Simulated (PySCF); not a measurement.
Zn(Et)2 (C4H10Zn), SMILES C[CH2][Zn][CH2]C.

The structure is a stationary point at B3LYP-D3(BJ)/def2-SVP. The isomer is the one that the SMILES or the coordinates give; other isomers of the formula were not compared. One conformer was computed; it need not be the lowest.

Method: PySCF with B3LYP-D3(BJ)/def2-SVP.

Frequencies are harmonic and unscaled.

A small imaginary wavenumber (i) marks a very flat motion, where grid noise or a shallow saddle decides the sign.

Computed vibrational spectrum:
```tsv
mode	ν (cm⁻¹)	IR (km/mol)	moving atoms (share of kinetic energy)
1	8i	0.0	C 49 %, H 43 %
2	81	0.7	C 39 %, H 36 %, Zn 25 %
3	82	0.7	C 42 %, H 38 %, Zn 20 %
4	199	1.1	H 47 %, C 47 %
5	213	0.6	H 65 %, C 28 %
6	251	2.9	H 63 %, C 26 %, Zn 11 %
7	262	4.8	H 45 %, C 34 %, Zn 21 %
8	464	1.0	C 74 %, H 25 %
9	555	38.5	C 48 %, Zn 30 %, H 22 %
10	612	20.6	H 77 %, C 21 %
11	617	21.5	H 78 %, C 20 %
12	926	1.4	H 92 %
13	927	0.9	H 92 %
14	961	1.4	H 84 %, C 16 %
15	962	6.5	H 83 %, C 17 %
16	1023	5.1	C 76 %, H 24 %
17	1026	21.8	C 74 %, H 26 %
18	1202	0.0	H 66 %, C 34 %
19	1207	8.5	H 63 %, C 37 %
20	1246	1.3	H 77 %, C 23 %
21	1246	1.7	H 77 %, C 23 %
22	1396	17.8	H 82 %, C 18 %
23	1397	0.2	H 82 %, C 18 %
24	1435	0.2	H 91 %, C 9 %
25	1436	1.6	H 91 %, C 9 %
26	1473	0.8	H 96 %
27	1473	1.3	H 96 %
28	1483	4.6	H 97 %
29	1483	5.5	H 97 %
30	3001	98.1	H 97 %
31	3002	35.4	H 97 %
32	3011	37.6	H 95 %
33	3013	6.2	H 95 %
34	3052	7.5	H 91 %, C 9 %
35	3053	9.0	H 91 %, C 9 %
36	3067	62.7	H 91 %, C 9 %
37	3067	10.6	H 91 %, C 9 %
38	3087	43.4	H 91 %, C 9 %
39	3087	50.4	H 91 %, C 9 %
```
